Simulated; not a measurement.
Reactions of `N=C(F)CO`.

Gas-phase electronic energies from the program, PBE0-D4/def2-TZVP geometries. CCSD(T)/CBS adds triple-zeta CCSD(T) − MP2 to the extrapolated MP2 energy (def2 sets, frozen cores). This one scheme is used for every species. Functionals use def2-TZVPP. For As outer-core shells are correlated without core-valence functions, which leaves a few kJ/mol of doubt a bond. Scalar relativity is left out up to krypton. Each species was taken in one conformer, which may not be the lowest.

| reaction | r2SCAN-D4 (kJ/mol) | LDA (SPW92) (kJ/mol) | CCSD(T)/CBS(def2) (kJ/mol) |
| --- | --- | --- | --- |
| `N=C(F)CO` + SiH₄ → `N=C(F)[SiH3]` + CH₃OH | 8 | 18 | 4 |
| `N=C(F)CO` + silanol → `N=C(F)O[SiH3]` + CH₃OH | 21 | 22 | 30 |
| `N=C(F)CO` + CH₃NH₂ → `CNCO` + `N=CF` | 27 | 25 | 25 |
| `N=C(F)CO` + `B[AsH2]` → `B[AsH]CO` + `N=CF` | 33 | 41 | 27 |

Largest T1 diagnostic: 0.014, for `N=C(F)[SiH3]`.

Wall times of runs on species here: PBE0-D4/def2-TZVP vibrational analysis (11 runs), 9 s to 3.4 min each. They ran on 2 to 4 threads of various Arm Neoverse and Intel Xeon processors (where recorded). Some shared hosts; development build.
